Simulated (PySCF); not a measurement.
## Identify the compound

The spectra below were simulated for a compound C6H11FO2Si.

¹H NMR (300 MHz, computed): δ 6.84 (s, 1H), 5.06 (s, 2H), 4.97 (m, 2H), 3.29 (m, 2H), 2.40 (s, 3H), 2.22 (br s, 1H).

¹³C{¹H} NMR (computed): δ 204.3 (C), 175.6 (C), 139.4 (CH), 92.1 (CH2), 38.8 (CH2), 36.0 (CH3).

Level of theory: coordinates at the GFN2-xTB level, NMR shieldings at PBE0/pcSseg-1/GIAO, in PySCF 2.14 (rapidly exchanging positions averaged, relativity neglected, isolated molecule, a single conformation).

Shifts are taken against calculated references (same method and geometry level): TMS for ¹H (σref 31.72), ¹³C (σref 186.93).

Task: Which of these isomers gave the spectra?
A. C/C(=C/F)[C@H]1CCO[SiH2]O1
B. C[C@]1([SiH2]F)C[C@H](OC=O)C1
C. C[C@]1([SiH2]F)C[C@@H](OC=O)C1
D. CC(=O)/C=C(\CCF)[SiH2]O
E. CC(C)C1=C(O[SiH2]O)[C@@H]1F
F. C=C[C@@]1(C)O[SiH2]OC[C@H]1F

Result: D. 

- The formula gives 2 degrees of unsaturation (no ring in the answer).
- 6 carbon signals for 6 carbons: no two carbons are equivalent.
- Carbon types of the structure: 2 × C, 1 × CH, 2 × CH2, 1 × CH3, leaving 3 H on heteroatoms.
- δC 204.3: ketone carbonyl carbon; low-lying n→π* states of the double bond to the heteroatom give a large paramagnetic term (-266 ppm).
- δC 175.6: β carbon of a C=C–C=O unit; conjugation with the carbonyl draws π density from the β position.
- δC 139.4: α carbon of a C=C–C=O unit; the olefinic region.
- δC 92.1: sp3 CH2 bonded to F; deshielded by the electronegative neighbour.
- δC 36.0: methyl carbon α to a carbonyl; the adjacent C=O deshields it moderately.

The others: C[C@]1([SiH2]F)C[C@@H](OC=O)C1 would give 5 carbon signals, not 6; C=C[C@@]1(C)O[SiH2]OC[C@H]1F would give 9 signals for carbon-bound and other non-exchanging H, not 5; CC(C)C1=C(O[SiH2]O)[C@@H]1F would give 6 signals for carbon-bound and other non-exchanging H, not 5; C/C(=C/F)[C@H]1CCO[SiH2]O1 would give 9 signals for carbon-bound and other non-exchanging H, not 5; C[C@]1([SiH2]F)C[C@H](OC=O)C1 would give 5 carbon signals, not 6.

The OH or NH signal is concentration- and solvent-dependent in practice; the value given is the gas-phase one. Splittings by ¹⁹F in the carbon and heteronuclear signals aren't shown, as no couplings were computed. Shifts are as computed. Against solution values, carbons near 30 ppm lie about +3 ppm off and those near 130 ppm about +5 ppm. Of 1211 compounds with measured shifts, 218 miss one by over three times the rms of a fit or turn the order of signals round; such compounds aren't used in these exercises. Multiplicities follow the n + 1 count of equivalent neighbours, as no J values were calculated; m marks all less simple cases, F and P coupling included.

Run times: 6 timed runs behind this (PBE0/pcSseg-1 NMR shielding; inputs of 21 atoms) needed 49 s to 2 min of wall time each (median 62 s), on one thread of Arm Neoverse N1 or Arm Neoverse V1. The hosts were shared, so the times are rough.
